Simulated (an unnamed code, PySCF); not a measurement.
Reaction 2 R1 → P1, each structure at its B3LYP-D3(BJ)/def2-TZVP stationary point, reached from a drawn start (curvature not checked).
R1, Cl2Cu (SMILES [Cl][Cu][Cl]) (charge 0, multiplicity 2):
```xyz
3

Cu     0.00001     0.00007    -0.00179
Cl     2.07966    -0.00368     0.00916
Cl    -2.07967     0.00361    -0.00736
```
P1, Cl4Cu2 (SMILES [Cl][Cu]1<-[Cl][Cu]([Cl])<-[Cl]1) (charge 0, multiplicity 3):
```xyz
6

Cu     1.5732    -0.1244    -0.0016
Cu    -1.5729     0.1221     0.0022
Cl     0.1133     1.6211    -0.0140
Cl    -0.1130    -1.6234     0.0134
Cl     3.6603     0.1217    -0.0077
Cl    -3.6608    -0.1170     0.0077
```

P less R. No zero-point or thermal terms; open shells are unrestricted; no spin–orbit coupling. One arrangement of each flexible species, with no search for the lowest. The spin states of the d-block species are the ones drawn and need not be the lowest.

Correlated levels freeze the cores.

Codes used: unnamed code (Gaussian basis) for Hartree–Fock, density functionals and correlated methods; PySCF for the D3/D4 terms. No computed number here is a measurement.

```json
[
 {"level": "r2SCAN-D3(BJ)/def2-TZVPP", "reaction energy (eV)": "-1.662"},
 {"level": "B3LYP-D4/def2-TZVPP", "reaction energy (eV)": "-1.578"},
 {"level": "PBE0/def2-TZVPP", "reaction energy (eV)": "-1.618"},
 {"level": "PBE0-D3(BJ)/def2-TZVPP", "reaction energy (eV)": "-1.753"},
 {"level": "BHLYP-D4/def2-TZVPP", "reaction energy (eV)": "-1.744"},
 {"level": "CAM-B3LYP-D3(BJ)/def2-TZVPP", "reaction energy (eV)": "-1.730"},
 {"level": "MP2/def2-QZVPP", "reaction energy (eV)": "___"},
 {"level": "SCS-MP2/def2-SVP", "reaction energy (eV)": "___"},
 {"level": "CCSD(T)/def2-SVP", "reaction energy (eV)": "___"}
]
```

Task: Fill in the missing entries.

Result: 
- MP2/def2-QZVPP, reaction energy (eV): -1.545
- SCS-MP2/def2-SVP, reaction energy (eV): -1.931
- CCSD(T)/def2-SVP, reaction energy (eV): -2.297

The unnamed code is a first-principles code.
